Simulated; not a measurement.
Reactions of H6NPSi, SMILES `[SiH3]NP`.

Isolated molecules relaxed with PBE0-D4/def2-TZVP; ΔE leaves out vibrations. CCSD(T)/CBS is the MP2 limit (def2-TZVPP, def2-QZVPP) plus CCSD(T) − MP2 in def2-TZVPP, frozen cores. This one scheme is used for every species. Functionals use def2-TZVPP. For As outer-core shells are correlated without core-valence functions, which leaves a few kJ/mol of doubt a bond. Scalar relativity is left out up to krypton. One conformer a species, not always the lowest.

```csv
reaction,CCSD(T)/CBS(def2) (kJ/mol)
`[SiH3]NP` + `C[As](C)C` → `C[As](C)[SiH3]` + `CNP`,?
`[SiH3]NP` + CH₃NH₂ → `CNP` + `N[SiH3]`,7
`[SiH3]NP` + `CCS[SiH2]C` → `C[SiH2]SP` + `CCN[SiH3]`,-2
`[SiH3]NP` + `C[O][Al]([F])[O]C` → `F[SiH2]NP` + `C[O][AlH][O]C`,?
`[SiH3]NP` + `N#C[SiH2]CF` → `N#C[SiH2]P` + `FCN[SiH3]`,-26
`[SiH3]NP` + `C[O][AlH2]` → `[AlH2][O]P` + `CN[SiH3]`,-25
`[SiH3]NP` + `BC#C` → `C#CBP` + `N[SiH3]`,-47
`[SiH3]NP` + `BO[SiH2]SC` → `BO[SiH2]S[SiH3]` + `CNP`,17
`[SiH3]NP` + `O[SiH2]O` → `O[SiH2]OP` + `N[SiH3]`,0
`[SiH3]NP` + `C[SiH]1CS1` → `[SiH3][SiH]1CS1` + `CNP`,?
```

Q: Fill in the missing values. (An estimate is asked.)

A: the program gave: `[SiH3]NP` + `C[As](C)C` → `C[As](C)[SiH3]` + `CNP`: +88.0 kJ/mol; `[SiH3]NP` + `C[O][Al]([F])[O]C` → `F[SiH2]NP` + `C[O][AlH][O]C`: +23.5 kJ/mol; `[SiH3]NP` + `C[SiH]1CS1` → `[SiH3][SiH]1CS1` + `CNP`: +132.9 kJ/mol.

Largest T1 diagnostic: 0.017, for `C#CBP`.

Wall times of runs on species here (6 to 15 atoms): PBE0-D4/def2-TZVPP single point (26 runs), 0.6 to 10 s each on 2 to 4 threads, plus one NVIDIA H100 GPU for one of the runs; PBE0-D4/def2-TZVP vibrational analysis (22 runs), 15 s to 5 min each on 2 to 4 threads. They ran on various AMD EPYC, Arm Neoverse and Intel Xeon processors (where recorded). Some hosts and some GPUs were shared, and the program was a development build.
